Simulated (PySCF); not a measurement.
# `FC1(F)CCCCCCC1`: 4 charge schemes on one density

C₈H₁₄F₂.
Atom-mapped SMILES: `[F:1][C:2]1([F:3])[CH2:4][CH2:5][CH2:6][CH2:7][CH2:8][CH2:9][CH2:10]1` (hydrogens: H11, H12 on C4; H13, H14 on C5; H15, H16 on C6; H17, H18 on C7; H19, H20 on C8; H21, H22 on C9; H23, H24 on C10)

Structure used (GFN2-xTB), in Å, numbered top down from 1:
```
atom  x, y, z in Å
F1    -1.784    2.157   -1.018
C2    -1.333    1.273   -0.062
F3    -2.155    1.502    1.012
C4    -1.587   -0.128   -0.603
C5    -1.370   -1.268    0.389
C6     0.056   -1.452    0.914
C7     1.154   -1.373   -0.156
C8     1.932   -0.055   -0.172
C9     1.182    1.197   -0.632
C10    0.086    1.680    0.323
H11   -0.974   -0.260   -1.493
H12   -2.633   -0.143   -0.920
H13   -1.676   -2.186   -0.119
H14   -2.039   -1.125    1.240
H15    0.262   -0.726    1.699
H16    0.090   -2.435    1.388
H17    0.732   -1.567   -1.143
H18    1.882   -2.165    0.034
H19    2.787   -0.184   -0.841
H20    2.332    0.126    0.829
H21    1.923    1.995   -0.721
H22    0.766    1.045   -1.629
H23    0.279    1.336    1.339
H24    0.076    2.773    0.351
```

Density: PBE0/pcSseg-1 (PySCF); schemes: Mulliken, IAO, Hirshfeld and ESP-fitted. The structure is a single GFN2-xTB conformer in the gas phase; no vibrational or solvent corrections.

Problem. Tabulate the Mulliken, IAO, Hirshfeld and ESP-fitted charges.

Solution. In e:

| atom | environment | Mulliken | IAO | Hirshfeld | ESP-fitted |
| --- | --- | --- | --- | --- | --- |
| F1 | fluorine of a CF2 group | -0.316 | -0.323 | -0.113 | -0.284 |
| C2 | CF2 carbon | +0.476 | +0.570 | +0.188 | +0.616 |
| F3 | fluorine of a CF2 group | -0.313 | -0.318 | -0.107 | -0.260 |
| C4 | ring CH2 carbon | -0.249 | -0.289 | -0.089 | -0.307 |
| C5 | ring CH2 carbon | -0.208 | -0.258 | -0.068 | -0.035 |
| C6 | ring CH2 carbon | -0.241 | -0.260 | -0.068 | -0.168 |
| C7 | ring CH2 carbon | -0.224 | -0.260 | -0.068 | +0.006 |
| C8 | ring CH2 carbon | -0.236 | -0.249 | -0.066 | -0.160 |
| C9 | ring CH2 carbon | -0.232 | -0.260 | -0.065 | +0.143 |
| C10 | ring CH2 carbon | -0.215 | -0.292 | -0.088 | -0.455 |
| H11 | methylene hydrogen | +0.131 | +0.140 | +0.040 | +0.122 |
| H12 | methylene hydrogen | +0.140 | +0.159 | +0.044 | +0.106 |
| H13 | methylene hydrogen | +0.123 | +0.137 | +0.041 | +0.052 |
| H14 | methylene hydrogen | +0.128 | +0.144 | +0.037 | +0.048 |
| H15 | methylene hydrogen | +0.118 | +0.124 | +0.033 | +0.066 |
| H16 | methylene hydrogen | +0.124 | +0.139 | +0.040 | +0.055 |
| H17 | methylene hydrogen | +0.112 | +0.123 | +0.034 | +0.032 |
| H18 | methylene hydrogen | +0.122 | +0.138 | +0.039 | +0.029 |
| H19 | methylene hydrogen | +0.118 | +0.135 | +0.039 | +0.030 |
| H20 | methylene hydrogen | +0.116 | +0.125 | +0.035 | +0.058 |
| H21 | methylene hydrogen | +0.127 | +0.143 | +0.043 | +0.017 |
| H22 | methylene hydrogen | +0.124 | +0.131 | +0.036 | -0.001 |
| H23 | methylene hydrogen | +0.132 | +0.145 | +0.041 | +0.144 |
| H24 | methylene hydrogen | +0.141 | +0.159 | +0.043 | +0.143 |

Mean size of the charges over all atoms: IAO 0.209 e, Mulliken 0.186 e, ESP-fitted 0.139 e, Hirshfeld 0.061 e. Each set sums to the total charge, 0, to within 0.002 e. The IAO scheme projects the occupied orbitals on a minimal set of polarised atomic orbitals and counts the electrons in each atom's part of it.

Lowest charge. The schemes don't all agree: Mulliken F1 (-0.316); IAO F1 (-0.323); Hirshfeld F1 (-0.113); ESP-fitted C10 (-0.455).

Highest charge. All schemes agree: Mulliken C2 (+0.476); IAO C2 (+0.570); Hirshfeld C2 (+0.188); ESP-fitted C2 (+0.616).

Problem. How closely do the schemes follow one another over all atoms?

Solution. Correlation coefficient and root-mean-square difference: Mulliken with IAO 1.00, 0.032 e; IAO with Hirshfeld 0.99, 0.163 e; Mulliken with Hirshfeld 0.99, 0.136 e; Hirshfeld with ESP-fitted 0.86, 0.147 e; IAO with ESP-fitted 0.82, 0.134 e; Mulliken with ESP-fitted 0.80, 0.128 e.

Problem. Sum the charges by element.

Solution. 
```
element  atoms  Mulliken     IAO  Hirshfeld  ESP-fitted
      F      2    -0.629  -0.641     -0.220      -0.544
      C      8    -1.128  -1.299     -0.324      -0.359
      H     14    +1.756  +1.940     +0.545      +0.903
```

Time and hardware: the PBE0/pcSseg-1 NMR shielding run behind this (24 atoms in its input) took 1.9 min of wall time on one thread of Arm Neoverse N1, with a peak memory of 1 GiB. The host was shared with other jobs, which can slow a run.
